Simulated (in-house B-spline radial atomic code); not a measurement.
## The germanium ion Ge⁶⁺: [Ar] 3d(5 up, 3 down)

Level of theory: non-relativistic CAM-B3LYP, spin-polarised, spherical fractional occupations, point nucleus; calculated with an all-electron radial atomic-structure program (B-spline basis).

Z_r = [3n² - l(l+1)]/(2<r>); Z_e = n√(-2ε); the last column is Slater's effective charge. Values are occupation-weighted means over spin.

| shell | electrons | ε (eV) | <r> (bohr) | Z_r | Z_e | Slater |
| --- | --- | --- | --- | --- | --- | --- |
| 1s | 2 | -10962 | 0.04785 | 31.35 | 28.39 | 31.70 |
| 2s | 2 | -1468 | 0.2137 | 28.08 | 20.77 | 27.85 |
| 2p | 6 | -1318.8 | 0.1852 | 27.00 | 19.69 | 27.85 |
| 3s | 2 | -276.78 | 0.6219 | 21.71 | 13.53 | 20.75 |
| 3p | 6 | -226.51 | 0.6317 | 19.79 | 12.24 | 20.75 |
| 3d | 8 | -138.03 | 0.6535 | 16.07 | 9.56 | 11.55 |

The least bound orbital is 3d down at -133.1 eV, and it is also the most diffuse (<r> = 0.6596 bohr).

Caution: exact exchange at fractional occupations of open shells leaves self-interaction of up to several eV.

The calculation behind this took 0.33 s on one thread (processor not recorded).
